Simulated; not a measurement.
Species: GeHBr, charge 0, singlet. As in other simple halogermylenes, the singlet is the ground state. GeHBr (SMILES [GeH][Br]).
B3LYP-D3(BJ)/def2-TZVP minimum from the program:
```xyz
3

Ge    -0.6900    -0.5790     0.8180
H     -1.7322    -1.0563    -0.3029
Br     0.6803     0.5596    -0.7393
```
Charge 0, spin multiplicity 1.

Total energies in cc-pVTZ, 12 correlated electrons, 28 frozen orbitals. Radicals and triplets start from unrestricted determinants; spin-orbit coupling is neglected. Correlated methods leave the cores frozen (noble-gas shells, and filled d and f shells in the p block). No relativity. Spin-orbit terms, left out, reach several kcal/mol for Br and I, and more for heavier atoms. The restricted determinant of HBrGe ([GeH][Br], singlet) is unstable towards broken spin symmetry in at least one set run.

| method | program | energy (Eh) | minus CCSDT(Q) (mEh) |
|---|---|---|---|
| HF | unnamed code | -4648.47044 | 296.60 |
| MP2 | unnamed code | -4648.72329 | 43.76 |
| CCSD | unnamed code | -4648.75392 | 13.12 |
| CCSD(T) | unnamed code | -4648.76546 | 1.59 |
| CCSDT(Q) | unnamed code | -4648.76705 | 0.00 |

Rough core times of the program's runs on a shared machine: CCSD(T) under 20 s, CCSDT(Q) 2 min.
